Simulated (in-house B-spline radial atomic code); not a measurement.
Fl²⁺. Computed with a B-spline radial atomic code. Model: all-electron spherical atom, spin shells full or empty, radial basis limit, no spin-orbit coupling, Breit or QED, empty-state partial waves extrapolated as (l+1/2)^-4, RPA, G0W0 and static COHSEX of the highest shell as one setting changes (uncorrelated shells keep exact exchange).

Configuration taken from the isoelectronic series.

Without the two-electron picture change, core correlation of heavy ions comes too large.

Given: element Fl; charge 2; filled core Rn; hamiltonian one-electron scalar X2C; mean-field start HSE06; highest l of empty states 9; nuclear rms radius 6.1036 fm; highest mean-field shell 7s.

Shell: 5f 7 7, 6d 5 5, 7s 1 1 (electrons up and down).

```
lowest nl shells left uncorrelated  RPA correlation energy (hartree)  G0W0 level (eV)  G0W0 minus most complete (meV)  COHSEX level (eV)  removal by RPA minus most complete (meV)
                                 0                           -10.969          -35.879                               0            -38.157                                         0
                                 1                                 ?                ?                               ?                  ?                                         ?
                                 2                           -10.225           -35.88                            -0.4            -38.158                                       0.6
                                 3                           -9.5059          -35.879                             0.6            -38.157                                      -0.2
                                 4                           -9.2921          -35.881                            -1.5            -38.162                                       2.1
                                 5                           -8.6211           -35.88                            -0.6            -38.162                                       1.3
                                 6                           -7.4765          -35.875                             4.8            -38.152                                      -2.9
                                 7                           -7.2837          -35.882                            -2.3            -38.169                                       3.9
                                 8                           -6.6909          -35.881                            -1.4            -38.173                                       2.9
                                 9                                 ?                ?                               ?                  ?                                         ?
                                10                           -4.0677          -35.825                            54.6            -38.091                                     -39.4
                                11                           -3.9169          -35.839                            40.5            -38.124                                     -25.6
                                12                           -3.4199          -35.844                            35.2            -38.148                                     -22.2
                                13                           -2.5283          -35.821                            58.2            -38.094                                     -50.3
                                14                           -2.3397          -35.874                             5.4            -38.193                                      -7.2
                                15                          -0.96499          -35.609                           270.6            -37.761                                      -170
                                16                          -0.63071          -35.653                           226.8            -37.869                                    -163.3
                                17                         -0.037409          -34.725                          1154.4            -35.753                                   -1550.8
```

Task: What follows for lowest nl shells left uncorrelated = 1?

Result: RPA correlation energy -10.489 hartree; G0W0 level -35.879 eV; G0W0 minus most complete 0.2 meV; COHSEX level -38.157 eV; removal by RPA minus most complete -0.1 meV.

Task: What follows for lowest nl shells left uncorrelated = 9?

Result: RPA correlation energy -5.6296 hartree; G0W0 level -35.868 eV; G0W0 minus most complete 11.2 meV; COHSEX level -38.154 eV; removal by RPA minus most complete -11.6 meV.

Run times: 18 timed runs behind this took 3.9 to 24 s of wall time each (median 13 s), on one thread of Arm Neoverse V1. The hosts were shared with other jobs, which can slow a run.
